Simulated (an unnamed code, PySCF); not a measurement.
Ga(Cp) (C5H5Ga), SMILES [Ga+].c1c[cH-]cc1 (of its parts, which are bonded in the computed structure), neutral, multiplicity 1. Atoms are numbered in the order given.

```xyz
11

Ga     0.0000    -0.0001    -1.0495
C      0.7113     0.9791     1.0659
C      1.1510    -0.3740     1.0659
C      0.0000    -1.2102     1.0659
C     -1.1510    -0.3740     1.0659
C     -0.7113     0.9791     1.0659
H      1.3516     1.8604     1.0720
H      2.1870    -0.7106     1.0720
H      0.0000    -2.2995     1.0720
H     -2.1870    -0.7106     1.0720
H     -1.3516     1.8604     1.0720
```

The structure is a stationary point at TPSSh-D3(BJ)/def2-SVP. The isomer is the one that the SMILES or the coordinates give; other isomers of the formula were not compared.

Two levels are set side by side: PBE-D3(BJ)/def2-SVP (unnamed code) and TPSSh-D3(BJ)/def2-SVP (PySCF). Each level has its own optimised geometry; the coordinates shown are those of the second. Frequencies come from the Hessian of PySCF at each geometry. Differences are taken from unrounded values.

| quantity | TPSSh-D3(BJ) |
|---|---|
| mean bond length (Å) | 1.256 |
| bond C2–C3 (Å) | 1.423 |
| bond C2–C6 (Å) | 1.423 |
| bond C3–C4 (Å) | 1.423 |
| bond C4–C5 (Å) | 1.423 |
| bond C5–C6 (Å) | 1.423 |
| bond C2–H7 (Å) | 1.089 |
| bond C3–H8 (Å) | 1.089 |
| bond C4–H9 (Å) | 1.089 |
| bond C5–H10 (Å) | 1.089 |
| bond C6–H11 (Å) | 1.089 |
| highest harmonic wavenumber (cm⁻¹) | 3252 |
| mean harmonic wavenumber (cm⁻¹) | 1346 |
| zero-point energy (kcal/mol) | 51.95 |

**Question.** What does PBE-D3(BJ) give, and how far is it from TPSSh-D3(BJ)? (An estimate is asked for; the answer gives what the named calculation found.)

**Answer.** 
| quantity | PBE-D3(BJ) | PBE-D3(BJ) minus TPSSh-D3(BJ) |
|---|---|---|
| mean bond length (Å) | 1.263 | 0.007 |
| bond C2–C3 (Å) | 1.428 | 0.006 |
| bond C2–C6 (Å) | 1.428 | 0.006 |
| bond C3–C4 (Å) | 1.428 | 0.006 |
| bond C4–C5 (Å) | 1.428 | 0.006 |
| bond C5–C6 (Å) | 1.428 | 0.006 |
| bond C2–H7 (Å) | 1.097 | 0.008 |
| bond C3–H8 (Å) | 1.097 | 0.008 |
| bond C4–H9 (Å) | 1.097 | 0.008 |
| bond C5–H10 (Å) | 1.097 | 0.008 |
| bond C6–H11 (Å) | 1.097 | 0.008 |
| highest harmonic wavenumber (cm⁻¹) | 3186 | -66 |
| mean harmonic wavenumber (cm⁻¹) | 1308 | -37 |
| zero-point energy (kcal/mol) | 50.50 | -1.45 |

GGA bonds tend to be longer and softer than those of functionals with exact exchange. Differences between two approximate levels are no errors against the true value.
